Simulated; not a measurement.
Gd2+, configuration [Kr] 4d10 4f7 5s2 5p5.75 5d1 6p0.25 (fractional occupations, a model configuration). Method: Dirac Kohn-Sham, LDA (Slater exchange, Perdew-Wang correlation), spin-unpolarised, spherical densities, finite nucleus; open shells fill j = l - 1/2 first; Fermi nuclear charge, rms radius 5.1569 fm; computed with a radial shooting solver on a logarithmic mesh with Libxc functionals.

Radial electron density D(r) = 4 pi r^2 rho(r):

r (bohr)  D(r) (e/bohr)
0.00268           19.24
0.003119          23.79
0.003632          29.16
0.004228          35.35
0.004922          42.33
0.005776          50.38
0.006724          58.44
0.007828          66.50
0.009113          74.03
0.01069           80.71
0.01245           85.18
0.01449           87.32
0.01687           86.96
0.01964           84.45
0.02305           80.67
0.02683           77.73
0.03124           77.38
0.03637           81.10
0.04234           89.05
0.04968           100.0
0.05784           109.1
0.06733           113.0
0.07839           109.3
0.09126           99.60
0.1071            89.00
0.1247            85.09
0.1451            89.49
0.169             97.37
0.1967            99.39
0.2308            88.19
0.2687            68.02
0.3128            49.50
0.3642            41.88
0.424             44.75
0.4975            49.46
0.5792            47.22
0.6743            37.98
0.785             26.85
0.9139            18.52
1.072             13.78
1.248             11.29
1.453             9.005
1.692             6.442
1.986             3.895
2.312             2.106
2.691             1.035
3.133            0.4998
3.647            0.2552
4.28             0.1318
4.982           0.06643
5.8             0.02852
6.753          0.009681
7.861          0.002449
9.225         0.0003954

D(r) has 4 maxima, at r = 0.0153, 0.0673, 0.187, 0.514 bohr, and minima at 0.0295, 0.124, 0.370 bohr, inside which lie 2.02, 11.17, 29.31 electrons.

Timing: the run behind this took 0.19 s on one thread (processor not recorded).
